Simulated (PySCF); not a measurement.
One molecule, a ladder of functionals, a line

Molecule: `[SiH3][O][GeH2][Br]`, BrGeH5OSi.

Molfile (atoms numbered from 1):
```
BrGeH5OSi
     RDKit          3D

  9  8  0  0  0  0  0  0  0  0999 V2000
   -0.8537    0.0117   -0.2446 Si  0  0  0  0  0  4  0  0  0  0  0  0
    0.4516    0.4029    0.7132 O   0  0  0  0  0  0  0  0  0  0  0  0
    2.1889    0.6220    0.5414 Ge  0  0  0  0  0  4  0  0  0  0  0  0
    2.9527   -0.8955   -1.0162 Br  0  0  0  0  0  0  0  0  0  0  0  0
   -1.3157    1.2132   -1.0047 H   0  0  0  0  0  0  0  0  0  0  0  0
   -1.9478   -0.4555    0.6521 H   0  0  0  0  0  0  0  0  0  0  0  0
   -0.4991   -1.0670   -1.2143 H   0  0  0  0  0  0  0  0  0  0  0  0
    2.4796    2.0279    0.0007 H   0  0  0  0  0  0  0  0  0  0  0  0
    2.8234    0.2919    1.8937 H   0  0  0  0  0  0  0  0  0  0  0  0
  1  2  1  0
  2  3  1  0
  3  4  1  0
  1  5  1  0
  1  6  1  0
  1  7  1  0
  3  8  1  0
  3  9  1  0
M  END
```

GIAO shieldings (ppm, equivalent atoms averaged) in PySCF 2.14 on the PBE0-D3(BJ)/def2-SVP geometry, basis pcSseg-2, gas phase, non-relativistic:

| functional | exact exchange (%) | σ(Si1) | σ(O2) | σ(Ge3) | σ(Br4) |
| --- | --- | --- | --- | --- | --- |
| BLYP | 0 | 359.8 | 264.8 | 1229.9 | 2448.6 |
| BP86 | 0 | 364.7 | 271.3 | 1239.3 | 2479.4 |
| PBE | 0 | 365.7 | 272.2 | 1251.4 | 2488.1 |
| B3LYP | 20 | 372.0 | 281.0 | 1287.7 | 2529.4 |
| PBE0 | 25 | 381.5 | 290.9 | 1324.3 | 2582.5 |
| mPW1PW91 | 25 | 380.7 | 290.2 | 1318.4 | 2576.9 |
| HF | 100 | 429.1 | 323.9 | 1521.3 | 2761.0 |

**Question.** Fit each shielding as a line in the percentage of exact exchange.

**Answer.** σ(Si1) = 363.0 + 0.66 x (rms 2.5 ppm); σ(O2) = 271.6 + 0.55 x (rms 4.0 ppm); σ(Ge3) = 1241.9 + 2.82 x (rms 8.8 ppm); σ(Br4) = 2481.9 + 2.90 x (rms 19.6 ppm). The functionals also differ in their semilocal parts, which the line can't hold; Hartree–Fock has no correlation at all.

**Question.** What does the line predict for BHandHLYP (50 %), and what does the run give?

**Answer.** σ(Si1): 396.0 predicted, 391.5 computed; σ(O2): 299.1 predicted, 299.9 computed; σ(Ge3): 1382.9 predicted, 1376.2 computed; σ(Br4): 2626.9 predicted, 2627.8 computed ppm.

Time and hardware: 8 timed runs behind this (inputs of 9 atoms) took 30 to 81 s of wall time each (median 44 s), on one thread of Arm Neoverse N1 or Arm Neoverse V2. Of these: HF/pcSseg-2 NMR shielding, 30 s; BLYP/pcSseg-2 NMR shielding, 43 s; B3LYP/pcSseg-2 NMR shielding, 43 s; PBE/pcSseg-2 NMR shielding, 44 s; PBE0/pcSseg-2 NMR shielding, 80 s; mPW1PW91/pcSseg-2 NMR shielding, 81 s. Each time covers all that its run computed. The hosts were shared, so the times are rough.
